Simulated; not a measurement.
## Which method gave which barrier?

Saddle point of CH₅BO₃, singlet (CH₅BO₃ ([CH3][O][B]([OH])[OH]) → BH₃O₂ ([OH][BH][OH]) + CH₂O ([CH2][O]); bonds formed: B1–H4; bonds broken: B1–O2, C3–H4), PBE0-D4/def2-TZVP structure:

```tsv
atom	x (Å)	y (Å)	z (Å)
B1	-0.6077	-0.0212	-0.0315
O2	1.1652	-0.6469	-0.1350
C3	1.2833	0.5320	0.2700
H4	-0.2635	1.0774	0.5003
O5	-0.9965	0.1990	-1.3325
O6	-1.1721	-0.8634	0.9032
H7	1.4815	1.3555	-0.4339
H8	1.5128	0.7476	1.3258
H9	-1.3377	-0.5864	-1.7643
H10	-1.0653	-1.7935	0.6977
```

Basis: def2-TZVPP, with def2-QZVPP for the basis limit; cores frozen in the correlated methods. Extrapolation: Hartree–Fock as exp(−7.88 √X), correlation as X^−2.97. Four methods, as single points on the PBE0-D4 structures, gave these electronic barriers from the start structure: 319.9, 333.4, 344.3, 382.8 kJ/mol.

(1) The methods were, in alphabetical order, CCSD(T), HF, PBE0-D4, SPW92. Which gave which? (A judgement: the text doesn't fix the answer.)

T1 diagnostic: at most 0.016.

Results:

(1) The calculation gives: SPW92 319.9; PBE0-D4 333.4; CCSD(T) 344.3; HF 382.8 kJ/mol. For comparison, CCSD(T) at an estimated basis limit (MP2 extrapolated from triple and quadruple zeta, plus CCSD(T) − MP2 in triple zeta) gives 348.4 kJ/mol.

Labels in which every atom is bracketed show which atoms are joined, not bond orders.

For scale, one of the runs: CCSD(T)/def2-TZVPP, 225 basis functions, launched by `dft run in.yaml --threads 4 --pin off --events-out ev --progress --plain --max-ram 9574MiB`. The run took 3.4 min on 4 CPU threads of an AMD EPYC (shared host), with 4 GiB of host memory at its peak.
